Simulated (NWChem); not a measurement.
System: C2H3BO3; SMILES O1B(O)OC=C1

The following NWChem deck was run.

```
start job
memory heap 200 mb stack 900 mb global 1100 mb
geometry units angstroms noautosym nocenter noautoz
  O     -0.080654    -2.064037     0.000000
  B     -0.029560    -0.708590     0.000000
  O      1.129873     0.062691     0.000000
  C      0.673236     1.373902     0.000000
  C     -0.664543     1.389544     0.000000
  O     -1.158820     0.096080     0.000000
  H      0.805263    -2.452453     0.000000
  H      1.409013     2.163438     0.000000
  H     -1.378239     2.199344     0.000000
end
basis spherical
  * library pcsseg-1
end
dft
  xc kt2
  iterations 150
end
property
  shielding
end
task dft property
```

Structure relaxed at the B3LYP/6-31G* (spherical d) level.

GIAO values for the isolated, static molecule; σ is the absolute isotropic shielding, δ = σ(reference) − σ with the isolated reference molecule computed at the same levels (11B: boron trifluoride, 13C: tetramethylsilane, 1H: tetramethylsilane, 17O: water).

Atoms are numbered as in the input.

### Question
What results follow from this input? (KT2/pcSseg-1, GIAO.) Quantities: δ O1 (ppm); δ B2 (ppm); δ O3 (ppm); δ C4 (ppm); δ O6 (ppm); δ H8 (ppm); δ H9 (ppm).

### Answer
- δ O1 (ppm): 67.5
- δ B2 (ppm): 10.8
- δ O3 (ppm): 179.0
- δ C4 (ppm): 131.9
- δ O6 (ppm): 177.4
- δ H8 (ppm): 6.79
- δ H9 (ppm): 6.85
